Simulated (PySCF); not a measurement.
# How methods differ on the ionisation energy of No⁷⁷⁺

No⁷⁷⁺ [Ar] 3d7 [3d3/2^4 3d5/2^3, M_J = 9/2] → No⁷⁸⁺ [Ar] 3d6 [3d3/2^4 3d5/2^2, M_J = 4], as a difference of total energies. All numbers are calculated (PySCF 2.14, the two-component X2C-1e Hamiltonian, in an uncontracted even-tempered set (15 s from 31 bohr⁻², ratio 2.8; 13 p from 40 bohr⁻², ratio 2.8; 8 d from 40 bohr⁻², ratio 2.8; 3 f from 130 bohr⁻², ratio 3)). Correlated levels: [Ne] frozen; the 70 highest virtual spinors dropped. "Screened" scales the spin-orbit matrix elements by Boettger's factors to mimic the two-electron term; Breit and QED terms are absent.

```tsv
method	ionisation energy (eV)
GHF (spin-free)	10389.0
GMP2 (spin-free)	10390.0
GHF (screened spin-orbit)	10273.7
GMP2 (screened spin-orbit)	10273.9
```

Breit and QED terms and the two-electron picture change are absent.

The spin-free rows relax to the high-spin LS determinant and lack the spin-orbit shift.

The labels give the starting determinants; with spin-orbit coupling the two ends relaxed to ⟨J²⟩ = 24.75, ⟨L²⟩ = 16.92, ⟨S²⟩ = 2.57 and ⟨J²⟩ = 20.00, ⟨L²⟩ = 14.21, ⟨S²⟩ = 2.79.

For comparison: 10270 ± 120 eV (theoretical estimate listed by NIST; NIST Atomic Spectra Database, ionization energies).
